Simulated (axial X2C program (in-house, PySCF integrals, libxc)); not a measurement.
**Which functional? An output for LvO**

An SCF output computed with an axial X2C code built on PySCF integrals for LvO at 2.107 Å, two-component, state Ω = 0, Lv dyall-cv3z [14s16p11d8f1g], O dyall-av3z [7s6p3d2f] (cores contracted in-house), without its first line:

```
basis functions 236  fitting functions 1183  grid points 5077
iter        total energy     max residual
   1     -52182.319565101     3.58e+00
   2     -52182.377596979     3.53e-02
   3     -52182.376878232     1.92e-02
   4     -52182.379291001     6.24e-03
   5     -52182.380225169     2.74e-03
   6     -52182.380347343     1.79e-03
   7     -52182.380551177     1.97e-03
   8     -52182.380871649     1.71e-03
   9     -52182.381261874     6.37e-04
  10     -52182.381267814     6.70e-05
  11     -52182.381268401     4.92e-05
  12     -52182.381268526     3.27e-05
  13     -52182.381268581     3.24e-06
  14     -52182.381268582     2.14e-06
converged
one-electron -70221.88989900  Coulomb 18646.83962887  exact exchange -769.37359724  xc functional 0.00000000  nuclear repulsion 233.06903262  atomic mean-field constant -71.02643383
```

Problem. Which level of theory produced it?
A. HF
B. PBE0
C. PBE50

Solution. A. The exact-exchange term against the functional term shows a share of 1 of exact exchange.

Time and hardware: 3 timed runs behind this (inputs of 2 atoms) needed 8.5 to 12 s of wall time each, on one thread of Intel Xeon at 2.3 GHz. The hosts were shared, so the times are rough.
